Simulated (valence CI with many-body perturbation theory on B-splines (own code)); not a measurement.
**Th LXXXIII: electric-dipole lines**

Computed by configuration interaction combined with many-body perturbation theory (CI+MBPT): six valence electrons over a frozen Dirac-Fock core [He], a basis of 9 s, 9 p, 8 d, 6 f, 3 g, 1 h functions for each j, with the one-electron correlation potential Σ1 (screened to all orders), the two-electron term Σ2, the three-electron term Σ3, Breit, model QED; selected single and double excitations, second order for the rest, scaled by the run's own slope (own B-spline code, finite nucleus).

The last digits are not significant, and no measured levels were compared; by estimate large intervals hold to a few tenths of a per cent, small ones and those within an open d or f shell to about a per cent. Among the levels kept, up to 1900 cm⁻¹ of a level comes from second order outside the variational space, and about a tenth of that is noise between levels of different J, which matters for small intervals.

Lines 201 to 229 of 229 in falling wavelength, among levels below 138590 × 10³ cm⁻¹, chosen from the strongest by gf and those to the six lowest levels. Wavelengths and rates use the calculated energies. Electric multipoles are in the length gauge with retardation, E1 and E2 with the static RPA response of the core. Weak lines are less certain than strong ones. Lines between different terms over intervals too small for the method are left out, as are lines whose strength nearly cancels. The highest levels of a list are the least certain.

Levels are named by their leading jj configuration (3d3/2^4 stands for four electrons in 3d with j = 3/2), which in mixed levels can hold well under half, so a name can repeat and another be missing. Letters in brackets count levels of one name in rising energy.

| λ vac (Å) | Upper | Lower | A (s⁻¹) | S (a.u.) with core polarisation | S without |
| --- | --- | --- | --- | --- | --- |
| 0.9171 | (2s 2p1/2^2 2p3/2^2 3p1/2) J=1 [a] | (2s^2 2p1/2 2p3/2^3) J=2 | 1.12e+11 | 1.28e-07 | 1.28e-07 |
| 0.9170 | (2s 2p1/2^2 2p3/2^2 3p1/2) J=1 [b] | (2s^2 2p1/2 2p3/2^3) J=2 | 8.39e+10 | 9.58e-08 | 9.59e-08 |
| 0.9169 | (2s 2p1/2^2 2p3/2^2 3p1/2) J=2 [b] | (2s^2 2p1/2 2p3/2^3) J=2 | 6.42e+11 | 1.22e-06 | 1.22e-06 |
| 0.9159 | (2s 2p1/2^2 2p3/2^2 3p1/2) J=1 [a] | (2s^2 2p1/2 2p3/2^3) J=1 | 3.40e+10 | 3.87e-08 | 3.86e-08 |
| 0.9158 | (2s 2p1/2^2 2p3/2^2 3p1/2) J=1 [b] | (2s^2 2p1/2 2p3/2^3) J=1 | 1.81e+11 | 2.06e-07 | 2.06e-07 |
| 0.9158 | (2s 2p1/2^2 2p3/2^2 3p1/2) J=0 | (2s^2 2p1/2 2p3/2^3) J=1 | 1.46e+12 | 5.55e-07 | 5.54e-07 |
| 0.9157 | (2s 2p1/2^2 2p3/2^2 3p1/2) J=2 [b] | (2s^2 2p1/2 2p3/2^3) J=1 | 2.13e+11 | 4.03e-07 | 4.03e-07 |
| 0.8842 | (2s^2 2p1/2^2 2p3/2 3d3/2) J=1 | (2s^2 2p1/2^2 2p3/2^2) J=0 | 3.31e+14 | 3.39e-04 | 3.39e-04 |
| 0.8799 | (2s^2 2p1/2^2 2p3/2 3d3/2) J=2 | (2s^2 2p1/2^2 2p3/2^2) J=2 | 3.66e+14 | 6.15e-04 | 6.15e-04 |
| 0.8794 | (2s^2 2p1/2^2 2p3/2 3d3/2) J=3 | (2s^2 2p1/2^2 2p3/2^2) J=2 | 1.23e+14 | 2.89e-04 | 2.89e-04 |
| 0.8790 | (2s^2 2p1/2^2 2p3/2 3d3/2) J=1 | (2s^2 2p1/2^2 2p3/2^2) J=2 | 6.06e+14 | 6.09e-04 | 6.09e-04 |
| 0.8672 | (2s^2 2p1/2^2 2p3/2 3d5/2) J=1 | (2s^2 2p1/2^2 2p3/2^2) J=0 | 3.23e+15 | 3.12e-03 | 3.12e-03 |
| 0.8644 | (2s^2 2p1/2^2 2p3/2 3d5/2) J=2 | (2s^2 2p1/2^2 2p3/2^2) J=2 | 2.33e+15 | 3.71e-03 | 3.71e-03 |
| 0.8633 | (2s^2 2p1/2^2 2p3/2 3d5/2) J=3 | (2s^2 2p1/2^2 2p3/2^2) J=2 | 5.24e+15 | 1.17e-02 | 1.17e-02 |
| 0.8622 | (2s^2 2p1/2^2 2p3/2 3d5/2) J=1 | (2s^2 2p1/2^2 2p3/2^2) J=2 | 3.02e+14 | 2.87e-04 | 2.87e-04 |
| 0.7650 | (2s^2 2p1/2 2p3/2^2 3s) J=1 [a] | (2s^2 2p1/2^2 2p3/2^2) J=0 | 2.06e+11 | 1.37e-07 | 1.37e-07 |
| 0.7618 | (2s^2 2p1/2 2p3/2^2 3s) J=2 [a] | (2s^2 2p1/2^2 2p3/2^2) J=2 | 5.49e+13 | 6.00e-05 | 5.98e-05 |
| 0.7611 | (2s^2 2p1/2 2p3/2^2 3s) J=1 [a] | (2s^2 2p1/2^2 2p3/2^2) J=2 | 1.16e+14 | 7.60e-05 | 7.58e-05 |
| 0.7608 | (2s^2 2p1/2 2p3/2^2 3s) J=1 [b] | (2s^2 2p1/2^2 2p3/2^2) J=0 | 1.13e+14 | 7.37e-05 | 7.36e-05 |
| 0.7608 | (2s^2 2p1/2 2p3/2^2 3s) J=3 | (2s^2 2p1/2^2 2p3/2^2) J=2 | 1.10e+14 | 1.68e-04 | 1.67e-04 |
| 0.7602 | (2s^2 2p1/2 2p3/2^2 3s) J=2 [b] | (2s^2 2p1/2^2 2p3/2^2) J=2 | 5.91e+13 | 6.41e-05 | 6.39e-05 |
| 0.7570 | (2s^2 2p1/2 2p3/2^2 3s) J=1 [b] | (2s^2 2p1/2^2 2p3/2^2) J=2 | 2.39e+11 | 1.53e-07 | 1.53e-07 |
| 0.7320 | (2s 2p1/2^2 2p3/2^2 3p1/2) J=3 | (2s^2 2p1/2^2 2p3/2^2) J=2 | 1.18e+15 | 1.60e-03 | 1.60e-03 |
| 0.7320 | (2s 2p1/2^2 2p3/2^2 3p1/2) J=2 [a] | (2s^2 2p1/2^2 2p3/2^2) J=2 | 4.82e+14 | 4.66e-04 | 4.66e-04 |
| 0.7295 | (2s 2p1/2^2 2p3/2^2 3p1/2) J=1 [a] | (2s^2 2p1/2^2 2p3/2^2) J=0 | 1.19e+15 | 6.84e-04 | 6.84e-04 |
| 0.7295 | (2s 2p1/2^2 2p3/2^2 3p1/2) J=1 [b] | (2s^2 2p1/2^2 2p3/2^2) J=0 | 2.07e+12 | 1.19e-06 | 1.19e-06 |
| 0.7260 | (2s 2p1/2^2 2p3/2^2 3p1/2) J=1 [a] | (2s^2 2p1/2^2 2p3/2^2) J=2 | 9.05e+11 | 5.13e-07 | 5.13e-07 |
| 0.7260 | (2s 2p1/2^2 2p3/2^2 3p1/2) J=1 [b] | (2s^2 2p1/2^2 2p3/2^2) J=2 | 1.21e+15 | 6.85e-04 | 6.85e-04 |
| 0.7259 | (2s 2p1/2^2 2p3/2^2 3p1/2) J=2 [b] | (2s^2 2p1/2^2 2p3/2^2) J=2 | 7.18e+14 | 6.78e-04 | 6.78e-04 |

Timing: the calculation behind this took 4.5 min of wall time on one thread of Intel Xeon at 2.3 GHz. The host was shared, so the time is rough.
